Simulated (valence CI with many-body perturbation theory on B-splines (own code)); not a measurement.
**Bh CII: what the settings do**

Computed by configuration interaction combined with many-body perturbation theory (CI+MBPT): four valence electrons over a frozen Dirac-Fock core [He], a basis of 6 s, 6 p, 5 d, 3 f, 1 g functions for each j, with the one-electron correlation potential Σ1 (screened to all orders), the two-electron term Σ2, the three-electron term Σ3, Breit, model QED; selected single and double excitations, second order for the rest (own B-spline code, finite nucleus).

The last digits are not significant, and no measured levels were compared; by estimate large intervals hold to a few tenths of a per cent, small ones and those within an open d or f shell to about a per cent.

The reference run has the lowest level (2s^2 2p1/2^2) J=0 and an ionisation energy of 46103.3 eV. Its largest variational space holds 7308 state functions.

Levels are named by their leading jj configuration (3d3/2^4 stands for four electrons in 3d with j = 3/2), which in mixed levels can hold well under half, so a name can repeat and another be missing. Letters in brackets count levels of one name in rising energy.

Changed runs:
A. scale of Σ1 1 → 1.1
B. QED terms on → off
C. orbitals per symmetry with explicit Σ2 and valence Breit (the others get mean screening factors) 5 → 2
D. closed core [He] → [He] 2s1 (bad on purpose)

Excitation energies of the reference run in Ry, and shifts in cm⁻¹:

```
                     Level  Reference      A        B       C
    (2s^2 2p1/2 2p3/2) J=1      639.7   +671   +13723   -6334
    (2s^2 2p1/2 2p3/2) J=2      640.5   +670   +13595   -7285
    (2s 2p1/2^2 2p3/2) J=2      680.1   -6.6  +568687   -4520
    (2s 2p1/2^2 2p3/2) J=1      691.3   -6.1  +569692   -2543
        (2s^2 2p3/2^2) J=2     1287.6  +1339   +35248   -9234
        (2s^2 2p3/2^2) J=0     1295.8  +1340   +35848   -6532
(2s 2p1/2 2p3/2^2) J=2 [a]     1317.9   +666  +585295   -8888
    (2s 2p1/2 2p3/2^2) J=3     1320.9   +664  +584718  -11611
    (2s 2p1/2 2p3/2^2) J=0     1331.3   +668  +586469   -4662
(2s 2p1/2 2p3/2^2) J=2 [b]     1333.8   +666  +586179   -8729
(2s 2p1/2 2p3/2^2) J=1 [a]     1333.9   +666  +586131   -8312
(2s 2p1/2 2p3/2^2) J=1 [b]     1334.4   +666  +585872   -7132
    Ionisation energy (eV)    46103.3  +0.11    +16.8    -1.2
```

Run D: It gave no result: the perturbation theory needs a core of closed shells. The program said: "the core must hold closed shells only".

Time and hardware: 4 of the runs behind this needed 7.7 to 9.6 s of wall time each, on one thread of Arm Neoverse N1. The hosts were shared with other jobs.
